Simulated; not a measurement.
Reactions of CH8BGeInSe, SMILES `C[Se][GeH2][BH][InH2]`.

Program: an electronic-structure code. Geometries: PBE0-D4/def2-TZVP. ΔE: electronic, gas phase. CCSD(T)/CBS is the MP2 limit (def2-TZVPP, def2-QZVPP) plus CCSD(T) − MP2 in def2-TZVPP, frozen cores. This one scheme is used for every species, atoms too. Functionals use def2-TZVPP. No spin–orbit coupling; open shells (•) take unrestricted orbitals. Spin–orbit coupling would lower the free atoms: a little for B, C; clearly for Ge, Se; strongly for In. def2 core potentials past Kr. Bonds to Ge, In, Se, Te are less sure, by a few kJ/mol each and by 10 to 20 or more in all where they break to atoms, as the def2 sets lack core-valence functions. Scalar relativity is left out up to krypton. One conformer a species, not always the lowest. Close contacts that the SMILES don't draw, and that count in the energies: In···Se 2.97 Å in `C[Se][GeH2][BH][InH2]`.

```
                                                           reaction  CCSD/CBS(def2) (kcal/mol)  PBE0-D4 (kcal/mol)  MP2/CBS(def2) (kcal/mol)  CCSD(T)/CBS(def2) (kcal/mol)
`C[Se][GeH2][BH][InH2]` + `CC` → `[CH3][GeH2][Se]C` + `C[BH][InH2]`                        0.3                -0.6                       0.8                           1.4
      `C[Se][GeH2][BH][InH2]` + CH₄ → `C[BH][InH2]` + `C[Se][GeH3]`                       10.7                 9.2                      12.8                          12.3
  `C[Se][GeH2][BH][InH2]` + `CF` → `C[Se][GeH2][F]` + `C[BH][InH2]`                      -28.5               -28.7                     -28.8                         -27.2
`C[Se][GeH2][BH][InH2]` + CH₃OH → `C[Se][GeH2][OH]` + `C[BH][InH2]`                      -22.2               -22.6                     -22.7                         -21.1
 `C[Se][GeH2][BH][InH2]` + H₂Te → `[InH2][BH][TeH]` + `C[Se][GeH3]`                      -12.8               -14.1                     -13.9                         -12.7
         `C[Se][GeH2][BH][InH2]` → B• + C• + Ge• + 8 H• + In• + Se•                      882.8               889.8                     893.3                         895.9
```

Largest T1 diagnostic: 0.016, for `[InH2][BH][TeH]`.

Wall times of runs on species here (3 to 13 atoms): PBE0-D4/def2-TZVPP single point (12 runs), 0.25 to 10 s each on 2 to 4 threads, plus one NVIDIA H100 GPU for one of the runs; MP2/def2-QZVPP single point (7 runs), 6.5 to 25 s each on 2 to 4 threads, plus one NVIDIA H100 GPU for 2 of the runs; CCSD(T)/def2-QZVPP single point (5 runs), 3 s to 4.8 min each on 2 threads; PBE0-D4/def2-TZVP vibrational analysis (11 runs), 1.5 s to 7.1 min each on 2 to 4 threads, plus one NVIDIA H100 GPU for one of the runs. They ran on various AMD EPYC, Arm Neoverse and Intel Xeon processors (where recorded). Some hosts and some GPUs were shared, and the program was a development build.
